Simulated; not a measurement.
Excited configurations of Np84+: one electron is placed in a higher orbital outside [He] 2s2 2p4. The ground configuration is [He] 2s2 2p5. Method: scalar-relativistic Kohn-Sham, SCAN, spin-polarised, spherical densities, finite nucleus; open shells are filled with parallel spins first (spin-orbit coupling, left out, can overturn this in heavy ions); meta-GGA in the generalised Kohn-Sham scheme; Fermi nuclear charge, rms radius 5.7436 fm; computed with a radial shooting solver on a logarithmic mesh with Libxc functionals. Excitation = E - E(ground); binding = E(ion) - E, where the ion is the core of charge +85; n* = 85/sqrt(2 binding) in atomic units. These energies are relativistic, and a one-electron ion of charge +85 with no core already has n* below n in this formula (scalar-relativistic equation, point nucleus: 3p 2.919, 4p 3.907, 5p 4.899, 6p 5.894, 7f 6.965). The quantum defect is therefore taken as that value minus n*, so that it holds no relativistic shift of the bare ion.

| outer orbital | excitation (eV) | binding (eV) | n* | quantum defect | eigenvalue (eV) |
|---|---|---|---|---|---|
| 3p | 15493.2 | 11911.6 | 2.873 | 0.047 | -11849.8 |
| 4p | 20807 | 6597.2 | 3.860 | 0.047 | -6564.6 |
| 5p | 23230 | 4174.8 | 4.852 | 0.047 | -4155.4 |
| 6p | 24529 | 2875.3 | 5.847 | 0.047 | -2862.4 |
| 7f | 25379 | 2026.1 | 6.965 | 0.000 | -2015.8 |

The Delta-SCF ionisation energy is 27405 eV (NIST Atomic Spectra Database: 26300 eV, theoretical). Self-interaction in the functional shifts the binding energies and quantum defects, so they are the method's values and not measured ones. Open shells are spherical and high-spin; term and fine-structure splittings are not resolved. Spin-orbit splitting is averaged out at the scalar-relativistic level.

Timing: 7 timed runs behind this needed 0.08 to 0.09 s of wall time each (median 0.09 s), on one thread (processor not recorded).
